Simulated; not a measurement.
Coupled-cluster diagnostics for W2C2.

Geometry of the singlet (PBE0-D4/def2-TZVP):

```xyz
4

W    -0.8043   -0.7890   -0.4375
W     1.2766   -0.2035   -1.0244
C    -0.8521    0.4154    1.0176
C     0.3798    0.5772    0.4443
```

In the def2 sets W takes a core potential; there is no spin–orbit coupling. Correlated methods freeze 2 core orbitals; core or outer-core shells of W are correlated, in sets that lack core-valence functions. Another isomer (quintet) lies 1.10 eV lower at PBE0-D4/def2-TZVP; other spin states weren't run for this one.

Task: Estimate the CCSD(T) correlation energy, the shares of MP2 and (T), T1 and the reference's ⟨S²⟩ for: charge 0, singlet, own geometry in def2-TZVPP; and the rough time on 4 threads of Arm Neoverse N1 on a shared host.

Result: 
| state | basis | correlation (eV) | MP2 share (%) | (T) share (%) | T1 | ⟨S²⟩ (pure) | wall time | remarks |
| --- | --- | --- | --- | --- | --- | --- | --- | --- |
| charge 0, singlet, own geometry | def2-TZVPP | -35.663 | 103.9 | 8.0 | 0.078 | 0.00 (0.00) | 2.8 min | large T1, restricted SCF unstable |
Customary marks for T1 are 0.02 (closed shells), 0.045 (open shells) and about 0.05 (3d metals). T1 exceeds 0.02 in 1 of 1 rows and 0.045 in 1; the higher it lies, the less the single-reference result can be trusted.
